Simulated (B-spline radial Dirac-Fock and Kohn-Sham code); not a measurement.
Electron momentum distribution of Cf: Compton profiles

System: the free californium atom, configuration 1s2 2s2 2p6 3s2 3p6 3d10 4s2 4p6 4d10 4f14 5s2 5p6 5d10 5f11 6s2 6p6 7s1 (an excited configuration).

Input file task.json (cfg lists n, l and occupation; rrms is the nuclear radius in fm):

```json
{"items": [{
  "Z": 98,
  "q": 0,
  "cfg": [[1, 0, 2], [2, 0, 2], [2, 1, 6], [3, 0, 2], [3, 1, 6], [3, 2, 10], [4, 0, 2], [4, 1, 6], [4, 2, 10], [4, 3, 14], [5, 0, 2], [5, 1, 6], [5, 2, 10], [5, 3, 11], [6, 0, 2], [6, 1, 6], [7, 0, 1]],
  "A": 251,
  "rrms": 5.8435,
  "do": ["scatter"],
  "s": [0.0, 0.09, 0.11, 0.13, 0.16, 0.19, 0.23, 0.28, 0.34, 0.41, 0.49, 0.6, 0.72, 0.88, 1.06, 1.29, 1.56, 1.89, 2.28, 2.77, 3.35, 4.06, 4.91],
  "pz": [0, 0.1, 0.15, 0.21, 0.31, 0.46, 0.67, 0.99, 1.4, 2.1, 3.1, 4.5, 6.7, 9.7, 14.0, 21.0, 31.0, 45.0, 66.0, 96.0, 140.0],
  "hv_scatter": [1000, 5000, 8047.8, 20000, 30000, 50000, 100000, 1000000]
}]}
```

Run with: `python xray_run.py task.json out`

Level of theory: the impulse approximation on Dirac-Fock orbitals of the configuration average with a finite nucleus; a radial B-spline solver. pz is in atomic units of momentum; subshell profiles are per electron, for a selection of subshells; open shells are spread over both j values by their weights.

| pz | J total | J 4s1/2 | J 5p1/2 | J 6s1/2 | J 7s1/2 |
| --- | --- | --- | --- | --- | --- |
| 0 | 12.59 | 0.104 | 0.136 | 0.516 | 2.22 |
| 0.1 | 12.19 | 0.103 | 0.136 | 0.509 | 1.83 |
| 0.15 | 11.79 | 0.103 | 0.136 | 0.500 | 1.45 |
| 0.21 | 11.29 | 0.103 | 0.136 | 0.486 | 0.984 |
| 0.31 | 10.61 | 0.103 | 0.136 | 0.453 | 0.405 |
| 0.46 | 10.05 | 0.102 | 0.136 | 0.388 | 0.0859 |
| 0.67 | 9.465 | 0.101 | 0.136 | 0.284 | 0.0461 |
| 0.99 | 8.376 | 0.0977 | 0.134 | 0.148 | 0.0318 |
| 1.4 | 7.112 | 0.0923 | 0.129 | 0.0601 | 0.00912 |
| 2.1 | 5.774 | 0.0800 | 0.109 | 0.0396 | 0.00204 |
| 3.1 | 4.330 | 0.0594 | 0.0660 | 0.0253 | 0.00150 |
| 4.5 | 2.839 | 0.0336 | 0.0219 | 0.00574 | 0.000309 |
| 6.7 | 1.911 | 0.0138 | 0.0106 | 0.00399 | 0.000195 |
| 9.7 | 1.240 | 0.0111 | 0.00623 | 0.000819 | 4.00e-05 |
| 14 | 0.6744 | 0.00661 | 0.00122 | 0.000524 | 2.48e-05 |
| 21 | 0.3104 | 0.00124 | 0.000829 | 8.22e-05 | 3.89e-06 |
| 31 | 0.1298 | 0.000920 | 0.000122 | 4.96e-05 | 2.32e-06 |
| 45 | 0.05010 | 0.000188 | 6.27e-05 | 1.08e-05 | < 1e-6 |
| 66 | 0.01756 | 3.40e-05 | 3.37e-05 | 1.70e-06 | < 1e-6 |
| 96 | 0.006296 | 2.81e-05 | 8.87e-06 | 1.42e-06 | < 1e-6 |
| 140 | 0.002117 | 1.22e-05 | 1.74e-06 | < 1e-6 | < 1e-6 |

J(0) = 12.59. The 7s1/2 subshell gives the largest part, 18 %.

Mean momentum ⟨p⟩ by subshell (a.u.): 1s1/2 127, 2s1/2 44.8, 2p1/2 57.8, 2p3/2 44.5, 3s1/2 21.9, 3p1/2 26.1, 3p3/2 22.1, 3d3/2 26.5, 3d5/2 25.4, 4s1/2 11.8, 4p1/2 13.3, 4p3/2 11.7, 4d3/2 13.2, 4d5/2 12.7, 4f5/2 14.0, 4f7/2 13.8, 5s1/2 6.04, 5p1/2 6.51, 5p3/2 5.73, 5d3/2 5.86, 5d5/2 5.63, 5f5/2 4.35, 5f7/2 4.15, 6s1/2 2.46, 6p1/2 2.47, 6p3/2 1.96, 7s1/2 0.445.

Values without a named source are computed, but for edge energies of neutral atoms, which are taken from tables.
